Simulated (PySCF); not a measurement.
Members of one series of related molecules.

All values: PBE0/pcSseg-1 (PySCF) at GFN2-xTB geometries, gas phase, one conformer each.

Question: Rank by HOMO–LUMO gap, lowest first.
A. `C=C(C1CC1)[Si@]1(P)CCO1`
B. `C=C(C[SiH3])[Si@@]1(P)CCO1`
C. `C=CC(=C)[Si@@]1(P)CCO1`

Answer: C (5.87 eV), B (6.42 eV), A (6.69 eV).

All values together:

```json
{"SMILES": "C=C[Si@]1(P)CCO1", "change": "parent", "formula": "C4H9OPSi", "μ (D)": "2.54", "HOMO (eV)": "-7.26", "LUMO (eV)": "-0.86", "lowest IAO charge (e)": "-0.672 (O)", "highest IAO charge (e)": "+1.078 (Si)", "lowest Hirshfeld charge (e)": "-0.265 (O)", "highest Hirshfeld charge (e)": "+0.390 (Si)"}
{"SMILES": "C=C(C)[Si@@]1(P)CCO1", "change": "H on C replaced by CH3", "formula": "C5H11OPSi", "μ (D)": "1.35", "HOMO (eV)": "-7.11", "LUMO (eV)": "-0.62", "lowest IAO charge (e)": "-0.674 (O)", "highest IAO charge (e)": "+1.065 (Si)", "lowest Hirshfeld charge (e)": "-0.265 (O)", "highest Hirshfeld charge (e)": "+0.389 (Si)"}
{"SMILES": "C=C(OCC)[Si@]1(P)CCO1", "change": "H on C replaced by OC2H5", "formula": "C6H13O2PSi", "μ (D)": "2.69", "HOMO (eV)": "-6.85", "LUMO (eV)": "-0.52", "lowest IAO charge (e)": "-0.665 (O)", "highest IAO charge (e)": "+1.071 (Si)", "lowest Hirshfeld charge (e)": "-0.261 (O)", "highest Hirshfeld charge (e)": "+0.385 (Si)"}
{"SMILES": "C#CC(=C)[Si@]1(P)CCO1", "change": "H on C replaced by ethynyl", "formula": "C6H9OPSi", "μ (D)": "1.69", "HOMO (eV)": "-7.29", "LUMO (eV)": "-1.41", "lowest IAO charge (e)": "-0.672 (O)", "highest IAO charge (e)": "+1.092 (Si)", "lowest Hirshfeld charge (e)": "-0.259 (O)", "highest Hirshfeld charge (e)": "+0.399 (Si)"}
{"SMILES": "C=CCC(=C)[Si@@]1(P)CCO1", "change": "H on C replaced by allyl", "formula": "C7H13OPSi", "μ (D)": "1.45", "HOMO (eV)": "-7.11", "LUMO (eV)": "-0.67", "lowest IAO charge (e)": "-0.670 (O)", "highest IAO charge (e)": "+1.068 (Si)", "lowest Hirshfeld charge (e)": "-0.262 (O)", "highest Hirshfeld charge (e)": "+0.386 (Si)"}
{"SMILES": "C=C(C[SiH3])[Si@@]1(P)CCO1", "change": "H on C replaced by CH2SiH3", "formula": "C5H13OPSi2", "μ (D)": "1.96", "HOMO (eV)": "-7.11", "LUMO (eV)": "-0.70", "lowest IAO charge (e)": "-0.675 (O)", "highest IAO charge (e)": "+1.062 (Si)", "lowest Hirshfeld charge (e)": "-0.251 (O)", "highest Hirshfeld charge (e)": "+0.392 (Si)"}
{"SMILES": "C=C(OC)[Si@]1(P)CCO1", "change": "H on C replaced by OCH3", "formula": "C5H11O2PSi", "μ (D)": "3.02", "HOMO (eV)": "-6.95", "LUMO (eV)": "-0.56", "lowest IAO charge (e)": "-0.671 (O)", "highest IAO charge (e)": "+1.088 (Si)", "lowest Hirshfeld charge (e)": "-0.263 (O)", "highest Hirshfeld charge (e)": "+0.392 (Si)"}
{"SMILES": "C=C(C1CC1)[Si@]1(P)CCO1", "change": "H on C replaced by cPr", "formula": "C7H13OPSi", "μ (D)": "1.70", "HOMO (eV)": "-7.03", "LUMO (eV)": "-0.34", "lowest IAO charge (e)": "-0.669 (O)", "highest IAO charge (e)": "+1.060 (Si)", "lowest Hirshfeld charge (e)": "-0.258 (O)", "highest Hirshfeld charge (e)": "+0.394 (Si)"}
{"SMILES": "C=C(CC)[Si@]1(P)CCO1", "change": "H on C replaced by C2H5", "formula": "C6H13OPSi", "μ (D)": "1.60", "HOMO (eV)": "-7.11", "LUMO (eV)": "-0.37", "lowest IAO charge (e)": "-0.671 (O)", "highest IAO charge (e)": "+1.064 (Si)", "lowest Hirshfeld charge (e)": "-0.262 (O)", "highest Hirshfeld charge (e)": "+0.393 (Si)"}
{"SMILES": "C=CC(=C)[Si@@]1(P)CCO1", "change": "H on C replaced by vinyl", "formula": "C6H11OPSi", "μ (D)": "1.64", "HOMO (eV)": "-7.08", "LUMO (eV)": "-1.21", "lowest IAO charge (e)": "-0.670 (O)", "highest IAO charge (e)": "+1.067 (Si)", "lowest Hirshfeld charge (e)": "-0.258 (O)", "highest Hirshfeld charge (e)": "+0.391 (Si)"}
```

Conformers: `[CH2:1]=[CH:2][Si@:3]1([PH2:4])[CH2:5][CH2:6][O:7]1` with C1–C2–Si3–P4 0°, C2–Si3–P4–H -160° and -67°; `[CH2:1]=[C:2]([CH3:3])[Si@@:4]1([PH2:5])[CH2:6][CH2:7][O:8]1` with C1–C2–Si4–P5 -10°, C2–Si4–P5–H -156° and -63°; `[CH2:1]=[C:2]([O:3][CH2:4][CH3:5])[Si@:6]1([PH2:7])[CH2:8][CH2:9][O:10]1` with C1–C2–O3–C4 4°, C2–O3–C4–C5 175°, C1–C2–Si6–P7 -174°, C2–Si6–P7–H -73° and -166°; `[CH:1]#[C:2][C:3](=[CH2:4])[Si@:5]1([PH2:6])[CH2:7][CH2:8][O:9]1` with C2–C3–Si5–P6 38°, C3–Si5–P6–H -35° and 58°; `[CH2:1]=[CH:2][CH2:3][C:4](=[CH2:5])[Si@@:6]1([PH2:7])[CH2:8][CH2:9][O:10]1` with C1–C2–C3–C4 100°, C2–C3–C4–C5 116°, C3–C4–Si6–P7 -43°, C4–Si6–P7–H -36° and -128°; `[CH2:1]=[C:2]([CH2:3][SiH3:4])[Si@@:5]1([PH2:6])[CH2:7][CH2:8][O:9]1` with C1–C2–C3–Si4 100°, C1–C2–Si5–P6 -42°, C2–Si5–P6–H 33° and -60°; `[CH2:1]=[C:2]([O:3][CH3:4])[Si@:5]1([PH2:6])[CH2:7][CH2:8][O:9]1` with C1–C2–O3–C4 1°, C1–C2–Si5–P6 -167°, C2–Si5–P6–H -53° and 40°; `[CH2:1]=[C:2]([CH:3]1[CH2:4][CH2:5]1)[Si@:6]1([PH2:7])[CH2:8][CH2:9][O:10]1` with C1–C2–C3–C4 150°, C1–C2–Si6–P7 -112°, C2–Si6–P7–H 21° and 114°; `[CH2:1]=[C:2]([CH2:3][CH3:4])[Si@:5]1([PH2:6])[CH2:7][CH2:8][O:9]1` with C1–C2–C3–C4 115°, C1–C2–Si5–P6 -104°, C2–Si5–P6–H 25° and 118°; `[CH2:1]=[CH:2][C:3](=[CH2:4])[Si@@:5]1([PH2:6])[CH2:7][CH2:8][O:9]1` with C1–C2–C3–C4 176°, C2–C3–Si5–P6 -55°, C3–Si5–P6–H -3° and -96°.

Give the shifts from the parent, `C=C[Si@]1(P)CCO1`.

```csv
SMILES,change in μ (D),change in HOMO (eV),change in LUMO (eV)
C=C(C)[Si@@]1(P)CCO1,-1.19,+0.15,+0.24
C=C(OCC)[Si@]1(P)CCO1,+0.15,+0.41,+0.34
C#CC(=C)[Si@]1(P)CCO1,-0.85,-0.03,-0.55
C=CCC(=C)[Si@@]1(P)CCO1,-1.09,+0.15,+0.19
C=C(C[SiH3])[Si@@]1(P)CCO1,-0.58,+0.15,+0.16
C=C(OC)[Si@]1(P)CCO1,+0.48,+0.31,+0.30
C=C(C1CC1)[Si@]1(P)CCO1,-0.84,+0.23,+0.52
C=C(CC)[Si@]1(P)CCO1,-0.94,+0.15,+0.49
C=CC(=C)[Si@@]1(P)CCO1,-0.90,+0.18,-0.35
```

Run times: 10 timed runs behind this (PBE0/pcSseg-1 NMR shielding; inputs of 16 to 23 atoms) took 34 to 98 s of wall time each (median 80 s), on one thread of Intel Xeon Platinum 8259CL. The hosts were shared with other jobs.
